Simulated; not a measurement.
Values are calculated unless marked as measured or tabulated.
Q: Mean orbital radii <r> (bohr) of neutral mendelevium, [Rn] 5f13 7s2, of relativity; Dirac values are averaged over j with weights 2j + 1. Spin-unpolarised spherical Kohn-Sham, PBEsol, point nucleus unless stated (finite: rms radius 5.8921 fm), a radial shooting solver on a logarithmic mesh with Libxc functionals. A level marked "c x" has the speed of light scaled by that factor and shares open shells by 2j + 1; other Dirac levels either fill j = l - 1/2 first or share by 2j + 1.

| shell | non-rel. |
|---|---|
| 4p | 0.3216 |
| 4d | 0.3146 |
| 4f | 0.2954 |
| 5s | 0.6522 |
| 5p | 0.6745 |
| 5d | 0.7341 |
| 6s | 1.503 |
| 6p | 1.709 |
| 5f | 0.9972 |
| 7s | 4.577 |
| 6d (empty) | 3.188 |
| 7p (empty) | 6.013 |

Give the values at the level "Dirac, c x 1.25".

A: 
shell       Dirac, c x 1.25  change of magnitude (%)
4p                   0.3067                    -4.65
4d                   0.3117                    -0.92
4f                   0.2981                    +0.90
5s                   0.5939                    -8.93
5p                   0.6451                    -4.36
5d                   0.7313                    -0.38
6s                    1.339                   -10.96
6p                    1.628                    -4.75
5f                    1.052                    +5.51
7s                    4.134                    -9.66
6d (empty)            3.742                   +17.38
7p (empty)            6.102                    +1.49

Of two timed runs behind this, the shorter took 0.17 s of wall time and the longer 0.28 s, on one thread (processor not recorded).
